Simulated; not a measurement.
Reaction (cleavage of the Si–B bond): `CB[SiH]([SiH3])Cl` + `C=N` → `C=N[SiH]([SiH3])Cl` + `BC`

Gas-phase electronic energies from the program, PBE0-D4/def2-TZVP geometries. CCSD(T)/CBS adds triple-zeta CCSD(T) − MP2 to the extrapolated MP2 energy (def2 sets, frozen cores). This one scheme is used for every species. DFT in def2-TZVPP. B3LYP here is the variant with VWN-RPA as its local correlation; programs differ in this. One conformer a species, not always the lowest.

`CB[SiH]([SiH3])Cl`:

Z-matrix (Å, degrees):
```
C
B 1 1.547
H 1 1.091 2 115.6
H 1 1.092 2 114.3 3 130.2
H 1 1.105 2 103.5 3 -115.7
Si 2 2.006 1 123.9 3 23.4
H 2 1.202 1 119.9 3 -162.6
Cl 6 2.080 2 112.0 1 -12.5
Si 6 2.347 2 110.5 1 106.9
H 6 1.490 2 111.6 1 -132.3
H 9 1.488 6 109.7 2 -57.8
H 9 1.486 6 110.3 2 -177.9
H 9 1.488 6 109.9 2 61.7
```

`C=N`:

Cartesian coordinates in Å:
```
C 0.156 0.279 -0.224
N -0.708 -0.156 0.584
H 0.996 -0.305 -0.618
H 0.080 1.312 -0.570
H -0.524 -1.130 0.827
```

`C=N[SiH]([SiH3])Cl`:

Cartesian coordinates in Å:
```
C 0.723 -1.197 -1.870
N 0.924 -0.243 -1.076
Si -0.242 0.778 -0.319
Si -0.156 0.407 1.987
Cl -2.180 0.392 -0.960
H 1.568 -1.777 -2.256
H -0.273 -1.500 -2.221
H 0.072 2.170 -0.717
H -1.164 1.265 2.663
H -0.467 -1.022 2.253
H 1.196 0.727 2.515
```

`BC`:

```xyz
7

B     0.830    0.257   -0.136
C    -0.625   -0.170    0.178
H     1.071    1.345   -0.576
H     1.739   -0.514   -0.010
H    -1.309    0.647    0.414
H    -0.980   -0.591   -0.780
H    -0.725   -0.974    0.910
```

(1) Is it downhill or uphill in electronic energy at CCSD(T)/CBS, and by how much? (Best estimate.)

(2) What do these levels give: PBE-D4, B3LYP-D4, HF/def2-TZVPP, HF/def2-QZVPP, MP2/def2-QZVPP, HF/CBS(def2)? (Estimate.)

Largest T1 diagnostic among the species: 0.013.

Answers

(1) The program gave: Downhill: ΔE = -13.5 kcal/mol.

(2) The program gave: PBE-D4 -10.5, B3LYP-D4 -14.3, HF/def2-TZVPP -17.5, HF/def2-QZVPP -17.8, MP2/def2-QZVPP -15.9, HF/CBS(def2) -17.9 kcal/mol.

From PBE to PBE0 (25 % exact exchange), in def2-TZVPP and without D4, ΔE moves by −1.0 kcal/mol. In def2-TZVPP, CCSD(T) changes the Hartree–Fock value by +4.4 kcal/mol (the triples alone add +0.3 kcal/mol) and MP2 changes it by +1.9 kcal/mol.

Wall-clock times of runs on species here (5 to 13 atoms): PBE-D4/def2-TZVPP single point (4 runs), 1.2 to 3.5 s each on 2 to 4 threads; PBE0-D4/def2-TZVPP single point (4 runs), 0.8 to 4.8 s each on 2 to 4 threads; CCSD(T)/def2-QZVPP single point (2 runs), 6.5 to 21 s each on 2 threads, plus one NVIDIA H100 GPU for one of the runs; PBE0-D4/def2-TZVP vibrational analysis (2 runs), 11 to 38 s each on 2 threads; MP2/def2-QZVPP single point (2 runs), 26 to 33 s each on 4 threads; CCSD(T)/def2-TZVPP single point (4 runs), 2.5 s to 4.5 min each on 2 to 4 threads. The processor was Arm Neoverse V1 (where recorded). Some hosts and some GPUs were shared with other jobs. The program was a development build.
